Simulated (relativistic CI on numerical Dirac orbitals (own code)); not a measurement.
**What each ingredient does to the levels of Mt XXXVIII**

Base calculation: Dirac-Coulomb-Breit CI, KLI orbitals optimised for each configuration, model QED, unscaled Slater integrals.

Configuration list (outside the closed core [Kr] 4d10 4f14): 5s2 5p6 5d4, 5s2 5p6 5d3 5f, 5s2 5p5 5d5, 5s2 5p6 5d3 5g, 5s2 5p6 5d3 6s, 5s 5p6 5d5, 5s2 5p6 5d2 5f 6s, 5s2 5p6 5d3 6p, 5s 5p6 5d4 5f, 5s2 5p6 5d2 6s 6p, 5s2 5p6 5d3 6d, 5s2 5p6 5d2 6s2, 5s2 5p6 5d 5f 6s2, 5s2 5p6 5d 5g 6s2, 5s2 5p6 5d 6s2 6p, 5p6 5d6, 5p5 5d7. Double excitations out of closed p, d and f shells are left out; levels of such configurations are missing from the list, as are those of other unlisted configurations, and high levels can miss mixing partners.

Variants: (1) only the first configuration. Shifts of the energy above 5s2 5p6 5d4 3P_0, in cm⁻¹, for the lowest level and the first level of each name with at least 55 % of one term (blank where a level changes its place among those of its configuration and J or its character, or is not in the variant):

```tsv
Level	Base	Δ(1)
5s2 5p6 5d4 3P_0	0	0
5s2 5p6 5d4 5D_0	514167	-35
5s2 5p6 5d4 3H_5	540255	+311
5s2 5p6 5d4 1I_6	550475	+322
5s2 5p6 5d4 3G_5	816072	+686
5s2 5p6 5d4 3H_6	819229	+348
5s2 5p6 5d4 3P_1	876628	+2446
5s2 5p6 5d4 1G_4	881629	+1727
```

At this charge energies of transitions that change n are usually good to better than 1 %, and those within a shell (Δn = 0) to a few per cent. Terms inside the open d or f shell come out 10 to 20 % too wide with unscaled integrals.

Ionisation energy from the two ground configurations alone: base 1310.83 eV. The NIST ASD value (theoretical) is 1311 eV.

LS names give the leading component of a level, which can be under half, so a name can repeat, a term be missing and a line seem to break the LS rules.

Time and hardware: of two timed runs behind this, the shorter needed 0.11 s of wall time and the longer 2.4 s, on one thread of Intel Xeon Platinum 8488C (Sapphire Rapids). The hosts were shared, so the times are rough.
